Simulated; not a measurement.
# Strength of the C–Ge bond: GeH(CH3)2(CN) → GeH(CH3)(CN) + CH3

Species: GeH(CH3)2(CN), singlet; GeH(CH3)(CN), doublet; CH3 (methyl radical) `[CH3]`, doublet. 

Shapes, held fixed at every level: PBE0-D4/def2-TZVP. Programs: an electronic-structure code. The zero-point and thermal change to 298 K, harmonic and unscaled (PBE0-D4/def2-TZVP), is -16.4 kJ/mol.

| level | kind | ΔH(298 K) (kJ/mol) | less CCSD(T)/def2-TZVPP | core time (sum over the molecules) |
| --- | --- | --- | --- | --- |
| HF/def2-SVP | Hartree–Fock | +235.2 | -107.4 | – |
| SPW92/def2-TZVPP | LDA | +388.8 | +46.2 | 11 s |
| r2SCAN0-D4/def2-TZVPP | global hybrid | +314.7 | -27.9 | 50 s |
| wB97M-V/def2-TZVPP | range-separated hybrid | +341.8 | -0.8 | 93 s |
| wB97X-V/def2-TZVPP | range-separated hybrid | +349.4 | +6.8 | 68 s |
| CCSD/def2-TZVPP | coupled cluster or CI | +333.7 | -8.9 | – |
| CCSD(T)/def2-TZVPP | coupled cluster or CI | +342.6 | 0.0 | 35 min |

The highest level, CCSD(T)/def2-TZVPP, gives ΔH(298 K) = +342.6 kJ/mol; the levels span +235.2 to +388.8. The column of differences is taken from that level and isn't an error. Hartree–Fock misses the correlation of the pair that is broken and comes out low. No measured value is set beside it here. Open shells run unrestricted. Relativity is left out for Ge. Outer-core shells of Ge are correlated in most correlated rows, in sets that cover them unevenly. Core time is wall time times threads, on shared x86 and Arm servers, and rough.

Cost: 21 timed runs behind this (inputs of 4 to 12 atoms) needed 0.25 s to 5.4 min of wall time each (median 6 s), on 2 to 4 threads of AMD EPYC 7B13 (where recorded). Among them: r2SCAN0-D4/def2-TZVPP single point (3 runs), 0.85 to 6 s each; CCSD(T)/def2-TZVPP single point (3 runs), 1.1 s to 5.4 min each. Each time covers all that its run computed. Some hosts were shared, so the times are rough. The program was a development build.
